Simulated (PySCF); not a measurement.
The geometry has D5d symmetry (within 0.05 Å) and had no frequency check at the DFT level, so a distortion to lower symmetry isn't ruled out.

Delta-SCF ions had no search for a lower state. Excitations are Tamm–Dancoff values on a coarser integration grid. The basis has no diffuse functions, so Rydberg states are missing or too high.

**1,12-(ethynyl)2-para-carborane (charge 0, multiplicity 1)**

All values below come from PBE0-D3(BJ)/def2-SVP (PySCF 2.14.0).

* **HOMO**: -8.15 eV
* **dipole moment**: 0.00 D
* **LUMO**: -1.01 eV
* **HOMO–LUMO gap**: 7.14 eV
* **S1 excitation (TDA)**: 5.76 eV
* **S1 oscillator strength**: 0.000
* **vertical ionisation energy (Delta-SCF)**: 9.72 eV
* **total energy**: -483.5006 Ha
* **cost**: very roughly 26 core-minutes

Bonded distances (Å): C1–B2 1.714, C1–B5 1.714, C1–B6 1.714, C1–B7 1.714, C1–B12 1.714, C1–C13 1.438, B2–B5 1.780, B2–B6 1.780, B2–B10 1.762, B2–B11 1.762, B2–H16 1.195, B3–B4 1.780, B3–B7 1.762, B3–C8 1.714, B3–B9 1.780, B3–B12 1.762, B3–H17 1.195, B4–B6 1.762, B4–B7 1.762, B4–C8 1.714, B4–B11 1.780, B4–H18 1.195, B5–B9 1.762, B5–B10 1.762, B5–B12 1.780, B5–H19 1.195, B6–B7 1.780, B6–B11 1.762, B6–H20 1.195, B7–B12 1.780, B7–H21 1.195, C8–B9 1.714, C8–B10 1.714, C8–B11 1.714, C8–C22 1.438, B9–B10 1.780, B9–B12 1.762, B9–H25 1.195, B10–B11 1.780, B10–H26 1.195, B11–H27 1.195, B12–H28 1.195, C13–C14 1.209, C14–H15 1.075, C22–C23 1.209, C23–H24 1.075. Bond angles (°): B2–C1–B5 62.6, B2–C1–B6 62.6, B2–C1–B7 114.3, B2–C1–B12 114.3, B2–C1–C13 117.9, B5–C1–B6 114.3, B5–C1–B7 114.3, B5–C1–B12 62.6, B5–C1–C13 118.0, B6–C1–B7 62.6, B6–C1–B12 114.3, B6–C1–C13 117.9, B7–C1–B12 62.6, B7–C1–C13 117.9, B12–C1–C13 118.0, C1–B2–B5 58.7, C1–B2–B6 58.7, C1–B2–B10 104.6, C1–B2–B11 104.6, C1–B2–H16 119.9, B5–B2–B6 108.0, B5–B2–B10 59.7, B5–B2–B11 108.2, B5–B2–H16 119.9, B6–B2–B10 108.2, B6–B2–B11 59.7, B6–B2–H16 119.9, B10–B2–B11 60.7, B10–B2–H16 126.1, B11–B2–H16 126.1, B4–B3–B7 59.7, B4–B3–C8 58.7, B4–B3–B9 108.0, B4–B3–B12 108.2, B4–B3–H17 119.9, B7–B3–C8 104.6, B7–B3–B9 108.2, B7–B3–B12 60.7, B7–B3–H17 126.1, C8–B3–B9 58.7, C8–B3–B12 104.6, C8–B3–H17 119.9, B9–B3–B12 59.7, B9–B3–H17 119.9, B12–B3–H17 126.1, B3–B4–B6 108.2, B3–B4–B7 59.7, B3–B4–C8 58.7, B3–B4–B11 108.0, B3–B4–H18 119.9, B6–B4–B7 60.7, B6–B4–C8 104.6, B6–B4–B11 59.7, B6–B4–H18 126.1, B7–B4–C8 104.6, B7–B4–B11 108.2, B7–B4–H18 126.1, C8–B4–B11 58.7, C8–B4–H18 119.9, B11–B4–H18 119.9, C1–B5–B2 58.7, C1–B5–B9 104.6, C1–B5–B10 104.6, C1–B5–B12 58.7, C1–B5–H19 119.9, B2–B5–B9 108.2, B2–B5–B10 59.7, B2–B5–B12 108.0, B2–B5–H19 119.9, B9–B5–B10 60.7, B9–B5–B12 59.7, B9–B5–H19 126.1, B10–B5–B12 108.2, B10–B5–H19 126.1, B12–B5–H19 119.9, C1–B6–B2 58.7, C1–B6–B4 104.6, C1–B6–B7 58.7, C1–B6–B11 104.6, C1–B6–H20 119.9, B2–B6–B4 108.2, B2–B6–B7 108.0, B2–B6–B11 59.7, B2–B6–H20 119.9, B4–B6–B7 59.7, B4–B6–B11 60.7, B4–B6–H20 126.1, B7–B6–B11 108.2, B7–B6–H20 119.9, B11–B6–H20 126.1, C1–B7–B3 104.6, C1–B7–B4 104.6, C1–B7–B6 58.7, C1–B7–B12 58.7, C1–B7–H21 119.9, B3–B7–B4 60.7, B3–B7–B6 108.2, B3–B7–B12 59.7, B3–B7–H21 126.1, B4–B7–B6 59.7, B4–B7–B12 108.2, B4–B7–H21 126.1, B6–B7–B12 108.0, B6–B7–H21 119.9, B12–B7–H21 119.9, B3–C8–B4 62.6, B3–C8–B9 62.6, B3–C8–B10 114.3, B3–C8–B11 114.3, B3–C8–C22 117.9, B4–C8–B9 114.3, B4–C8–B10 114.3, B4–C8–B11 62.6, B4–C8–C22 118.0, B9–C8–B10 62.6, B9–C8–B11 114.3, B9–C8–C22 117.9, B10–C8–B11 62.6, B10–C8–C22 117.9, B11–C8–C22 118.0, B3–B9–B5 108.2, B3–B9–C8 58.7, B3–B9–B10 108.0, B3–B9–B12 59.7, B3–B9–H25 119.9, B5–B9–C8 104.6, B5–B9–B10 59.7, B5–B9–B12 60.7, B5–B9–H25 126.1, C8–B9–B10 58.7, C8–B9–B12 104.6, C8–B9–H25 119.9, B10–B9–B12 108.2, B10–B9–H25 119.9, B12–B9–H25 126.1, B2–B10–B5 60.7, B2–B10–C8 104.6, B2–B10–B9 108.2, B2–B10–B11 59.7, B2–B10–H26 126.1, B5–B10–C8 104.6, B5–B10–B9 59.7, B5–B10–B11 108.2, B5–B10–H26 126.1, C8–B10–B9 58.7, C8–B10–B11 58.7, C8–B10–H26 119.9, B9–B10–B11 108.0, B9–B10–H26 119.9, B11–B10–H26 119.9, B2–B11–B4 108.2, B2–B11–B6 60.7, B2–B11–C8 104.6, B2–B11–B10 59.7, B2–B11–H27 126.1, B4–B11–B6 59.7, B4–B11–C8 58.7, B4–B11–B10 108.0, B4–B11–H27 119.9, B6–B11–C8 104.6, B6–B11–B10 108.2, B6–B11–H27 126.1, C8–B11–B10 58.7, C8–B11–H27 119.9, B10–B11–H27 119.9, C1–B12–B3 104.6, C1–B12–B5 58.7, C1–B12–B7 58.7, C1–B12–B9 104.6, C1–B12–H28 119.9, B3–B12–B5 108.2, B3–B12–B7 59.7, B3–B12–B9 60.7, B3–B12–H28 126.1, B5–B12–B7 108.0, B5–B12–B9 59.7, B5–B12–H28 119.9, B7–B12–B9 108.2, B7–B12–H28 119.9, B9–B12–H28 126.1, C1–C13–C14 180.0, C13–C14–H15 180.0, C8–C22–C23 179.9, C22–C23–H24 179.9.
